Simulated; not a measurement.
Cost and result up the ladder for the cluster B2C4 (6 atoms). Charge 0, multiplicity 1. Geometry: r2SCAN-D4/def2-SVP.

Cartesian coordinates in Å:
```
B -1.878 -2.557 1.134
B 2.000 2.185 -1.604
C -1.290 -1.176 0.815
C 0.409 0.532 -0.138
C -0.464 -0.367 0.346
C 1.222 1.383 -0.553
```

The program on 4 threads of Arm Neoverse V2 on a shared host. Times are rough, and most runs start from the orbitals of an earlier one. No level here is sound enough to serve as a yardstick. Binding counts from free atoms at the same level (B doublet, C triplet; other spins of the atoms weren't run), without zero-point energy or a counterpoise term.

Correlated methods freeze 6 core orbitals. Another isomer (singlet) lies 0.84 eV lower at PBE0-D4/def2-TZVP; other spin states weren't run for this one.

Run but left out: BHLYP-D4/def2-TZVP (restricted singlet, unstable in another Hartree–Fock run and untested here).

Correlated methods converge slowly with the basis.

| level | functions | wall time | binding energy per atom (eV) | remarks |
| --- | --- | --- | --- | --- |
| revPBE-D4/def2-TZVP | 186 | 1 s | 5.05 | restricted SCF unstable in HF |
| PBE-D4/def2-TZVP (with forces) | 186 | 1.2 s | 5.23 | restricted SCF unstable in HF |
| PBE0-D4/def2-TZVP | 186 | 2 s | 4.98 | restricted SCF unstable in HF |
| r2SCAN-D4/def2-TZVP | 186 | 2.2 s | 4.94 | restricted SCF unstable in HF |
| CCSD(T)/def2-TZVPP | 186 | 29 s | 4.70 | restricted SCF unstable |
